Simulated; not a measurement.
Which method gave which barrier?

Saddle point of C2H8GaN, closed shell (C₂H₈GaN ([CH3][NH][GaH][CH3]) → CH₃Ga ([CH3][Ga]) + CH₅N ([CH3][NH2]); bonds formed: N2–H4; bonds broken: Ga1–N2, Ga1–H4), PBE0-D4/def2-TZVP structure:

```
atom    x (Å)    y (Å)    z (Å)
 Ga1  -0.9783  -0.8102   1.0455
  N2   0.9278  -0.6590   0.4208
  C3   1.6379   0.2805  -0.4308
  H4   0.4653  -0.6414   1.8640
  C5  -2.1003   0.2653  -0.1953
  H6   1.4877  -1.4789   0.6288
  H7   1.0202   1.1664  -0.5915
  H8   1.8498  -0.1546  -1.4157
  H9   2.5889   0.6053   0.0035
 H10  -3.1343   0.3480   0.1402
 H11  -1.6785   1.2720  -0.2816
 H12  -2.0864  -0.1935  -1.1880
```

Basis: def2-TZVPP, with def2-QZVPP for the basis limit; cores frozen in the correlated methods. Filled d shells of the heavier atoms are correlated. The def2 sets are not built for correlating such inner shells, so the correlated values are less sure here. Extrapolation: Hartree–Fock as exp(−7.88 √X), correlation as X^−2.97. Four methods, as single points on the PBE0-D4 structures, gave these electronic barriers from the start structure: 50.17, 56.29, 61.45, 79.93 kcal/mol.

Question: The methods were, in alphabetical order, CCSD(T), HF, r2SCAN-D4, SPW92. Which gave which? (A judgement: the text doesn't fix the answer.)

Answer: Computed: SPW92 50.17; r2SCAN-D4 56.29; CCSD(T) 61.45; HF 79.93 kcal/mol. For comparison, CCSD(T) at an estimated basis limit (MP2 extrapolated from triple and quadruple zeta, plus CCSD(T) − MP2 in triple zeta) gives 60.41 kcal/mol.

No T1 diagnostic of these runs exceeds 0.016. The restricted Hartree–Fock reference is unstable towards an unrestricted one at one or more of these structures.

Labels in which every atom is bracketed show which atoms are joined, not bond orders.

For scale, one of the runs: CCSD(T)/def2-TZVPP, 253 basis functions, launched by `dft run in.yaml --threads 8 --pin off --events-out ev --progress --plain --max-ram 19148MiB`. The run took 110 s on 8 CPU threads of an Arm Neoverse V1 (shared host), with 5.7 GiB of host memory at its peak.
